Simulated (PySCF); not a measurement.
Constitutional and geometric isomers with formula CH3BN2. All species are isolated molecules in the gas phase. One relaxed conformer stands for each flexible species; it need not be the lowest. Strings in code marks are SMILES.

Quantity: electronic energy of isomers of CH3BN2 relative to `N#CBN`, in kcal/mol.

Level 1: B3LYP/3-21G // r2SCAN-D4/def2-TZVP (PySCF)
Level 2: BP86/6-31G* // r2SCAN-D4/def2-TZVP (PySCF)
Level 3: PBE/6-31G* // r2SCAN-D4/def2-TZVP (PySCF)
Level 4: HF/6-31G* // r2SCAN-D4/def2-TZVP (PySCF)

| species | level 1 | level 2 | level 3 | level 4 |
|---|---|---|---|---|
| `N=C=BN` | 61.6 | 57.7 | 57.3 | 76.0 |
| `[H]/N=B/N=C` | 27.2 | 23.0 | 22.9 | 33.1 |
| `BN=C=N` | 33.2 | 22.5 | 22.0 | 34.2 |
| `[H]/N=C\B=N` | 40.3 | 34.4 | 34.2 | 45.2 |
| `[H]/N=C\N=B` | 39.8 | 28.9 | 28.5 | 39.9 |
| `BNC#N` | 27.5 | 23.8 | 23.6 | 24.1 |
